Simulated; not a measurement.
## Worked example: B(CH3)2(SiH3) + BH(CH3)(SiH3) → B(CH3)(SiH3)2 + BH(CH3)2

Gas-phase species: B(CH3)2(SiH3), singlet; BH(CH3)(SiH3), singlet; B(CH3)(SiH3)2, singlet; BH(CH3)2, singlet. The partners trade CH3 for SiH3; both sit on B, so the bond types are kept.

Shapes, held fixed at every level: PBE0-D4/def2-TZVP. Programs: an electronic-structure code. The zero-point and thermal change to 298 K, harmonic and unscaled (PBE0-D4/def2-TZVP), is +0.7 kJ/mol.

At CCSD(T)/CBS estimate; 1 Eh = 2625.50 kJ/mol:

| species | energy (Eh) |
| --- | --- |
| B(CH3)2(SiH3) | -395.385824 |
| BH(CH3)(SiH3) | -356.105701 |
| B(CH3)(SiH3)2 | -646.381159 |
| BH(CH3)2 | -105.113073 |

Work out ΔH(298 K) of the reaction at this level.


1. Products less reactants: (-646.381159) + (-105.113073) − [(-395.385824) + (-356.105701)] = -0.002707 Eh = -7.1 kJ/mol.
2. With the thermal change: -7.1 + (+0.7) = -6.4 kJ/mol.

Other levels give -7.1 (BHLYP-D4/def2-TZVPP) to -4.5 kJ/mol (HF/def2-TZVPP). No measured value is set beside it here. The CBS estimate extrapolates MP2 from def2-TZVPP and def2-QZVPP and adds CCSD(T) − MP2 in the triple-zeta set, cores frozen.

Timing: 32 timed runs behind this (inputs of 10 to 13 atoms) took 2.1 s to 1.8 min of wall time each (median 5.5 s), on 2 to 4 threads of AMD EPYC 7R13 or Arm Neoverse V2 (where recorded), plus one NVIDIA H100 GPU for 6 of the runs. Some hosts and some GPUs were shared, and the program was a development build.
